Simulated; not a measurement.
Yb23+, 47 electrons, occupied as [Kr] 4d10 5p1 (not the ground configuration). All-electron calculation, Dirac Kohn-Sham, LDA (Slater exchange, Perdew-Wang correlation), spin-unpolarised, spherical densities, finite nucleus; open shells fill j = l - 1/2 first; Fermi nuclear charge, rms radius 5.3108 fm. Program: a radial shooting solver on a logarithmic mesh with Libxc functionals.

Radial electron density D(r) = 4 pi r^2 rho(r):

| r (bohr) | D(r) (e/bohr) |
|---|---|
| 0.000816 | 4.415 |
| 0.001063 | 6.724 |
| 0.001384 | 10.13 |
| 0.001802 | 15.05 |
| 0.002346 | 21.96 |
| 0.003055 | 31.32 |
| 0.003977 | 43.34 |
| 0.005179 | 57.70 |
| 0.006744 | 73.12 |
| 0.008711 | 86.68 |
| 0.01134 | 95.86 |
| 0.01477 | 97.42 |
| 0.01923 | 92.15 |
| 0.02504 | 86.79 |
| 0.03261 | 91.33 |
| 0.04246 | 108.7 |
| 0.05529 | 125.3 |
| 0.072 | 121.8 |
| 0.093 | 104.0 |
| 0.1211 | 100.8 |
| 0.1577 | 113.6 |
| 0.2053 | 98.06 |
| 0.2674 | 57.07 |
| 0.3482 | 46.10 |
| 0.4533 | 52.16 |
| 0.5903 | 33.69 |
| 0.7686 | 11.16 |
| 0.9929 | 2.752 |
| 1.293 | 0.5074 |
| 1.684 | 0.03648 |
| 2.192 | 0.0005746 |

D(r) has 4 maxima, at r = 0.0136, 0.0609, 0.164, 0.436 bohr, and minima at 0.0263, 0.109, 0.327 bohr, inside which lie 2.02, 11.16, 29.11 electrons.

Time and hardware: the calculation behind this needed 0.12 s of wall time on one thread (processor not recorded).
